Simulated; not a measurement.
Reaction (redistribution): `O[Si](Cl)(Br)Br` + `CO[SiH]` → `CO[Si](O)(Cl)Br` + `[SiH]Br`

Computed with an electronic-structure code on PBE0-D4/def2-TZVP structures; ΔE is electronic, products minus reactants. CBS: MP2 limit from def2 TZ/QZ plus the TZ coupled-cluster correction, frozen cores. Functionals use def2-TZVPP. For Br outer-core shells are correlated without core-valence functions, which leaves a few kJ/mol of doubt a bond. Scalar relativity is left out up to krypton. One conformer a species, not always the lowest.

| level | ΔE (kJ/mol) |
| --- | --- |
| ωB97X-V | -18.7 |
| MP2/CBS(def2) | -15.5 |

Question: What does CCSD(T)/CBS give? (An estimate is asked.)

Answer: Computed: -20.7 kJ/mol. The listed levels differ from it by 2.0, 5.2 kJ/mol.

Largest T1 diagnostic among the species: 0.015.

From PBE to PBE0 (25 % exact exchange), in def2-TZVPP and without D4, ΔE moves by −4.4 kJ/mol. In def2-TZVPP, CCSD(T) changes the Hartree–Fock value by +12.1 kJ/mol (the triples alone add +1.9 kJ/mol) and MP2 changes it by +17.3 kJ/mol.

CCSD(T)/CBS has its own doubt, a few kJ/mol and more with outer-core shells, so smaller differences from it don't rank the levels.

Wall-clock times of runs on species here: PBE0-D4/def2-TZVP vibrational analysis (3 runs), 13 s to 1.7 min each. They ran on 2 to 4 threads (processor not recorded). Development build of the program.
